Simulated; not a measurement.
Reactions of `N[SiH2]I`.

Gas-phase electronic energies from the program, PBE0-D4/def2-TZVP geometries. CCSD(T)/CBS adds triple-zeta CCSD(T) − MP2 to the extrapolated MP2 energy (def2 sets, frozen cores). This one scheme is used for every species. DFT in def2-TZVPP. B3LYP here is the variant with VWN-RPA as its local correlation; programs differ in this. def2 core potentials past Kr. For I, Te outer-core shells are correlated without core-valence functions, which leaves a few kJ/mol of doubt a bond. One conformer a species, not always the lowest.

| reaction | PBE-D4 (eV) | B3LYP-D4 (eV) |
| --- | --- | --- |
| `N[SiH2]I` + SiH₄ → `[SiH3][SiH2]I` + NH₃ | 0.40 | 0.57 |
| `N[SiH2]I` + `BO` → `BO[SiH2]N` + HI | 0.08 | -0.09 |
| `N[SiH2]I` + H₂S → `N[SiH2]S` + HI | 0.35 | 0.34 |
| `N[SiH2]I` + `N[SiH](N)F` → `N[SiH2]N[SiH](N)F` + HI | 0.32 | 0.22 |
| `N[SiH2]I` + `C[Si](F)(F)CO` → `N[SiH2]CO` + `C[Si](F)(F)I` | 0.13 | 0.16 |
| `N[SiH2]I` + H₂Te → `N[SiH2][TeH]` + HI | 0.30 | 0.33 |
| `N[SiH2]I` + CH₃OH → `N[SiH2]CO` + HI | 1.08 | 1.10 |
| `N[SiH2]I` + `N[SiH](O)O` → `N[SiH2]O[SiH](N)O` + HI | -0.21 | -0.38 |

Q: Give the CCSD(T)/CBS values in the same order. (Best estimate.)

A: Computed: 0.54, -0.05, 0.37, 0.27, 0.15, 0.33, 1.15, -0.31 eV.

Largest T1 diagnostic: 0.014, for `BO`.

Wall-clock times of runs on species here (2 to 14 atoms): PBE0-D4/def2-TZVPP single point (19 runs), 0.25 to 6.5 s each on 2 to 4 threads, plus one NVIDIA H100 GPU for 2 of the runs; PBE0-D4/def2-TZVP vibrational analysis (17 runs), 1.5 s to 3.1 min each on 2 to 4 threads. They ran on various AMD EPYC and Arm Neoverse processors (where recorded). Some hosts and some GPUs were shared, and the program was a development build.
